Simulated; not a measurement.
A made-up structure of C2H3OSi (charge -1), singlet:

```
7
angstrom
O 1.4538 -2.3688 1.5860
C 0.9060 -1.4775 0.9891
C 0.3360 -0.5509 0.3683
Si -0.4524 0.7373 -0.4934
H -0.0503 -0.6551 1.3499
H -0.8434 1.9351 0.3401
H -1.7487 0.3677 -1.1756
```

It is relaxed with PBE-D4/def2-SVPD and then PBE0-D4/def2-TZVPD. Atoms count as bonded within 1.22 times the sum of their covalent radii (H–H: 0.88 Å). The end point is not checked to be a true minimum.

Problem. Does its bonding change? (A judgement: the text doesn't fix the answer.)

Solution. Computed: No: no bond forms or breaks.

Where it ends: The first stage lowers the energy by 2.15 eV in 12 steps. It ends as C₂H₃OSi ([O][C][CH][SiH2]), total charge -1:
| atom | x (Å) | y (Å) | z (Å) |
| --- | --- | --- | --- |
| O1 | 1.8510 | -2.1505 | 1.0430 |
| C2 | 0.9244 | -1.4279 | 0.9837 |
| C3 | -0.0675 | -0.6079 | 0.8585 |
| Si4 | -0.1478 | 0.6149 | -0.6857 |
| H5 | -0.8348 | -0.6242 | 1.6250 |
| H6 | -0.4974 | 1.8630 | 0.1513 |
| H7 | -1.6269 | 0.3204 | -1.0115 |

Labels in which every atom is bracketed show which atoms are joined, not bond orders.

For scale, one of the runs: PBE0-D4/def2-TZVPD relaxation, 184 basis functions, launched by `dft run in.yaml --threads 2 --pin off --events-out ev --progress --plain --max-ram 4352MiB`. The run took about 35 s on 2 CPU threads of an Arm Neoverse V1 (shared host).
